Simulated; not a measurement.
```yaml
crystal:
  periodic: [false, false, false]
  atoms:
    - {symbol: C, position_ang: [7.084238, -0.174864, 0.016890]}
    - {symbol: C, position_ang: [5.686378, -0.233052, 0.372452]}
    - {symbol: C, position_ang: [4.211879, -0.189184, 0.077373]}
    - {symbol: C, position_ang: [3.371355, 1.037959, 0.794929]}
    - {symbol: C, position_ang: [2.145930, 0.849224, 0.912788]}
    - {symbol: C, position_ang: [1.429909, 0.048763, -0.153934]}
    - {symbol: C, position_ang: [-0.223243, 0.243999, 0.267573]}
    - {symbol: C, position_ang: [-1.340936, 0.165189, -0.219362]}
    - {symbol: C, position_ang: [-2.786516, 0.096008, 0.173199]}
    - {symbol: C, position_ang: [-3.437518, 1.210607, -0.990009]}
    - {symbol: C, position_ang: [-4.615785, 1.013372, -1.115590]}
    - {symbol: C, position_ang: [-5.591023, 0.023469, 0.049623]}
    - {symbol: C, position_ang: [-5.033280, -0.635617, 0.691300]}
    - {symbol: C, position_ang: [-3.121451, -0.692508, 0.815087]}
    - {symbol: C, position_ang: [2.230314, -1.085795, -0.722035]}
    - {symbol: C, position_ang: [3.470436, -0.837977, -1.173343]}
    - {symbol: H, position_ang: [8.184258, -0.235535, 0.152974]}
    - {symbol: H, position_ang: [4.353747, 1.305903, 1.532193]}
    - {symbol: H, position_ang: [1.720243, 1.550367, 1.691254]}
    - {symbol: H, position_ang: [-2.665419, 1.626413, -1.637841]}
    - {symbol: H, position_ang: [-5.320826, 1.357549, -1.443665]}
    - {symbol: H, position_ang: [-6.769425, 0.006352, 0.105829]}
    - {symbol: H, position_ang: [-5.393806, -1.259198, 1.448686]}
    - {symbol: H, position_ang: [-2.842815, -1.420722, 1.566039]}
    - {symbol: H, position_ang: [1.567635, -1.459450, -1.499174]}
    - {symbol: H, position_ang: [4.033094, -1.599700, -1.366988]}
basis:
  gaussian: {orbitals: cc-pVDZ}
hamiltonian: {xc: {name: SPW92}}
scf: {omitted_lower_state_checks: [starts]}
output: {forces: true}
```

```sh
$ dft run in.yaml --threads 2 --pin off --events-out ev --progress --plain --max-ram 22528MiB --backend cuda --devices 0, --max-vram 18GiB
```

It prints (some lines left out):

```
Functional definition: SPW92
3460 factors; their error is unknown
mean field evaluation 1: about -16544.7087 eV, gradient 1.0e2 eV
mean field evaluation 2: about -16403.7791 eV, gradient 2.1e2 eV
mean field evaluation 4: about -16562.8779 eV, gradient 5.1e1 eV
mean field evaluation 8: about -16572.7803 eV, gradient 8.0e0 eV
mean field evaluation 16: about -16572.8141 eV, gradient 4.9e-1 eV
mean field -16572.81475243 eV, -609.0397086946 hartree, gradient 1.9e-5 eV, S^2 0.000000; 0 other end points of the search recorded, 0 dependent functions left out
reference -16572.81480424 eV, -609.0397105984 hartree; 53, 53 occupied and 221, 221 virtual orbitals, 3460 factors
Total energy: -16572.81480424 eV, -609.0397105984 hartree
Atom 0 at     7.084238    -0.174864     0.016890 Å, force    -9.611980    -0.548480     2.665903 eV/Å
Atom 1 at     5.686378    -0.233052     0.372452 Å, force     6.554291     0.587833    -3.943208 eV/Å
Atom 2 at     4.211879    -0.189184     0.077373 Å, force     0.098514     3.433638    -2.378872 eV/Å
Atom 3 at     3.371355     1.037959     0.794929 Å, force    14.917541    -4.440115     0.295706 eV/Å
Atom 4 at     2.145930     0.849224     0.912788 Å, force    -8.526029     0.245315    -1.226326 eV/Å
Atom 5 at     1.429909     0.048763    -0.153934 Å, force    -1.704438     0.081915     5.771525 eV/Å
Atom 6 at    -0.223243     0.243999     0.267573 Å, force     8.005537    -1.634982    -2.574453 eV/Å
Atom 7 at    -1.340936     0.165189    -0.219362 Å, force    -3.900732     0.247314     1.699436 eV/Å
Atom 8 at    -2.786516     0.096008     0.173199 Å, force    13.726246    24.289494   -22.881831 eV/Å
Atom 9 at    -3.437518     1.210607    -0.990009 Å, force     8.517301    -2.040508     2.988425 eV/Å
Atom 10 at    -4.615785     1.013372    -1.115590 Å, force     2.039241    -8.573325     8.163166 eV/Å
Atom 11 at    -5.591023     0.023469     0.049623 Å, force   -15.182219    19.100364   -19.359500 eV/Å
Atom 12 at    -5.033280    -0.635617     0.691300 Å, force    18.565506   -18.051278    18.444342 eV/Å
Atom 13 at    -3.121451    -0.692508     0.815087 Å, force   -15.330908   -22.012829    18.748694 eV/Å
Atom 14 at     2.230314    -1.085795    -0.722035 Å, force    -6.666198     4.339765    -1.694583 eV/Å
Atom 15 at     3.470436    -0.837977    -1.173343 Å, force     2.140872     4.975427     8.144099 eV/Å
Atom 16 at     8.184258    -0.235535     0.152974 Å, force    -0.575307     0.012201     0.086963 eV/Å
Atom 17 at     4.353747     1.305903     1.532193 Å, force    -3.241000     0.625785    -1.161869 eV/Å
Atom 18 at     1.720243     1.550367     1.691254 Å, force    -0.946664    -0.625541    -0.757535 eV/Å
Atom 19 at    -2.665419     1.626413    -1.637841 Å, force     0.227733     0.486089     0.167238 eV/Å
Atom 20 at    -5.320826     1.357549    -1.443665 Å, force   -14.237294     7.639802    -8.369507 eV/Å
Atom 21 at    -6.769425     0.006352     0.105829 Å, force     1.920275     0.795856    -0.930353 eV/Å
Atom 22 at    -5.393806    -1.259198     1.448686 Å, force    -0.432174    -1.540038     1.595339 eV/Å
Atom 23 at    -2.842815    -1.420722     1.566039 Å, force     0.313394    -0.313105    -0.131579 eV/Å
Atom 24 at     1.567635    -1.459450    -1.499174 Å, force    -0.611672    -1.651498    -0.334471 eV/Å
Atom 25 at     4.033094    -1.599700    -1.366988 Å, force     3.940162    -5.429101    -3.026750 eV/Å
Dipole moment:    -0.168106    -0.149258     0.100344 e Å
Checks for a lower state left out: starts
```

Run time 3.8 s (2 threads of AMD EPYC 7R13 on a shared host and a share (18 GiB) of an NVIDIA H100 80GB HBM3), peak host memory 0.97 GiB.
